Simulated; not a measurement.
Worked example: the step energy

An elementary step of C$_{3}$H$_{10}$Si, singlet (C₃H₁₀Si (CC(C)[SiH3]) → C₃H₆ (C=CC) + SiH₄; Si–C, C–H broken or loosened, Si–H formed or tightened). “Start” and “end” are the PBE0-D4/def2-TZVP structures reached by relaxing down either side of its saddle point, with the molecules still in contact.

Computed with an electronic-structure code (basis: def2-TZVPP and def2-QZVPP); correlated methods freeze the cores.

Energies in eV:

| quantity | end | start |
| --- | --- | --- |
| Hartree–Fock, triple zeta (X = 3) | -11112.49171 | -11113.42972 |
| Hartree–Fock, quadruple zeta (X = 4) | -11112.89802 | -11113.83431 |
| MP2 correlation, X = 3 | -17.85748 | -18.19513 |
| MP2 correlation, X = 4 | -18.99343 | -19.34430 |
| CCSD(T) correlation, X = 3 | -20.30352 | -20.52408 |

**Question.** Work out the step energy at the basis limit: extrapolate Hartree–Fock as E(X) = E∞ + A exp(−7.88 √X) and the MP2 correlation as E(X) = E∞ + B X^−2.97 (the exponents that Neese and Valeev fitted for def2-TZVPP and QZVPP), then add CCSD(T) − MP2 in triple zeta.

**Answer.** Each step is linear, so take the differences first (end − start): Hartree–Fock 0.93801 (X = 3) and 0.93629 (X = 4); MP2 correlation 0.33765 and 0.35087; CCSD(T) correlation 0.22056.
Two points give E∞ = E(4) + w [E(4) − E(3)], with w = 1/(exp(7.88 (2 − √3)) − 1) = 0.1377 for Hartree–Fock and w = 1/((4/3)^2.97 − 1) = 0.7407 for the correlation.
Hartree–Fock: 0.93629 + 0.1377 × (-0.00172) = 0.9361 eV.
MP2 correlation: 0.35087 + 0.7407 × 0.01322 = 0.3607 eV.
CCSD(T) − MP2: 0.22056 − 0.33765 = -0.1171 eV.
Sum: 0.9361 + 0.3607 + (-0.1171) = 1.1797 eV, or 27.20 kcal/mol. Plain CCSD(T) in triple zeta gives 1.1586 eV, so the larger basis shifts the result by 0.0211 eV.

T1 diagnostic: at most 0.016.

For scale, one of the runs: CCSD(T)/def2-TZVPP, 275 basis functions, launched by `dft run in.yaml --threads 4 --pin off --events-out ev --progress --plain --max-ram 9574MiB`. Time: 2.9 min of wall clock on 4 CPU threads of an Arm Neoverse V2; the host was shared. Peak host memory: 7.4 GiB.
